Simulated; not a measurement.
Reaction (substitution at a C–C bond): `CCOCCCl` + `CCC(=O)O` → `CCOCOC(=O)CC` + `CCl`

Computed with an electronic-structure code on PBE0-D4/def2-TZVP structures; ΔE is electronic, products minus reactants. CBS: MP2 limit from def2 TZ/QZ plus the TZ coupled-cluster correction, frozen cores. This one scheme is used for every species. DFT in def2-TZVPP. B3LYP here is the variant with VWN-RPA as its local correlation; programs differ in this. HSE06 is defined as in plane-wave codes. One conformer a species, not always the lowest.

| level | ΔE (kJ/mol) | difference from CCSD(T)/CBS |
| --- | --- | --- |
| LDA (SPW92) | 27.5 | 1.8 |
| PBE-D4 | 23.7 | -2.0 |
| revPBE-D4 | 22.7 | -3.0 |
| BLYP-D4 | 17.9 | -7.8 |
| PBE0-D4 | 25.3 | -0.4 |
| r2SCANh-D4 | 23.4 | -2.3 |
| r2SCAN0-D4 | 24.6 | -1.1 |
| HSE06-D4 | 25.4 | -0.3 |
| BHLYP-D4 | 20.7 | -5.0 |
| CAM-B3LYP-D4 | 19.8 | -5.9 |
| ωB97X-V | 21.2 | -4.5 |
| PBE-QIDH | 27.5 | 1.8 |
| PBE | 25.6 | -0.1 |
| revPBE | 25.1 | -0.6 |
| BLYP | 20.4 | -5.3 |
| r2SCAN | 23.9 | -1.8 |
| PBE0 | 27.4 | 1.7 |
| B3LYP | 22.1 | -3.6 |
| r2SCANh | 24.8 | -0.9 |
| r2SCAN0 | 26.0 | 0.3 |
| HSE06 | 27.4 | 1.7 |
| BHLYP | 22.7 | -3.0 |
| CAM-B3LYP | 22.0 | -3.7 |
| LC-ωPBE | 26.7 | 1.0 |
| RPA@PBE/def2-TZVPP | 19.0 | -6.7 |
| HF/def2-SVP | 17.5 | -8.2 |
| MP2/def2-SVP | 25.8 | 0.1 |
| CCSD/def2-SVP | 22.6 | -3.1 |
| CCSD(T)/def2-SVP | 21.3 | -4.4 |
| HF/def2-TZVPP | 20.0 | -5.7 |
| MP2/def2-TZVPP | 26.9 | 1.2 |
| SCS-MP2/def2-TZVPP | 24.0 | -1.7 |
| CCSD/def2-TZVPP | 24.1 | -1.6 |
| CCSD(T)/def2-TZVPP | 23.0 | -2.7 |
| HF/def2-QZVPP | 19.7 | -6.0 |
| MP2/def2-QZVPP | 28.4 | 2.7 |
| SCS-MP2/def2-QZVPP | 25.6 | -0.1 |
| HF/CBS(def2) | 19.7 | -6.0 |
| MP2/CBS(def2) | 29.6 | 3.9 |
| CCSD/CBS(def2) | 26.8 | 1.1 |
| CCSD(T)/CBS | 25.7 | 0 |

Largest T1 diagnostic among the species: 0.014.

Leaving LDA and LC-ωPBE aside and taking each functional with its dispersion term where it has one, the values spread over 9.5 kJ/mol, from BLYP-D4 to PBE-QIDH. At CCSD(T), def2-SVP lies −4.4 kJ/mol from the extrapolated value and def2-TZVPP −2.7 kJ/mol.

CCSD(T)/CBS has its own doubt, a few kJ/mol and more with outer-core shells, so smaller differences from it don't rank the levels.

Wall-clock times of runs on species here (5 to 21 atoms): HSE06-D4/def2-TZVPP single point, 1.6 s on 2 threads; CAM-B3LYP-D4/def2-TZVPP single point (4 runs), 1.4 to 7.5 s each on 2 to 4 threads, plus one NVIDIA H100 GPU for 2 of the runs; r2SCAN0-D4/def2-TZVPP single point (4 runs), 2.6 to 15 s each on 2 to 4 threads, plus one NVIDIA H100 GPU for 2 of the runs; PBE0-D4/def2-TZVP vibrational analysis (3 runs), 16 s to 2.4 min each on 2 to 4 threads, plus one NVIDIA H100 GPU for one of the runs. They ran on AMD EPYC 7R13 or Arm Neoverse V1 (where recorded). Some hosts and some GPUs were shared, and the program was a development build.
